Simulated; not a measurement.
The mean radii <r> (bohr) of the occupied orbitals of an atom or ion are listed with their occupations. Calculated with a radial shooting solver on a logarithmic mesh with Libxc functionals: scalar-relativistic Kohn-Sham, PBE, spin-unpolarised, spherical densities, finite nucleus; Fermi nuclear charge, rms radius of each element as measured or else 0.836 A^(1/3) + 0.57 fm.

orbital  occ.      <r>
1s          2  0.01480
2s          2  0.06222
2p          6  0.05719
3s          2   0.1605
3p          6   0.1635
3d         10   0.1484
4s          2   0.3502
4p          6   0.3751
4d         10   0.3914
4f         14   0.3971
5s          2   0.7500
5p          6   0.8475
5d         10    1.034
6s          2    1.761
6p          6    2.236

Name the element and its charge.

Answer. Z = 87, francium, charge +1: Fr+ in [Rn]. The 1s radius gives Z: for a bare nucleus <r> = (2 gamma + 1)/(2Z) with gamma = sqrt(1 - (Z/c)^2), 0.01463 bohr for Z = 87, and screening makes it slightly larger (0.01480 here). The occupations add up to 86, and the charge is Z minus that.

Time and hardware: the run behind this took 0.17 s on one thread (processor not recorded).
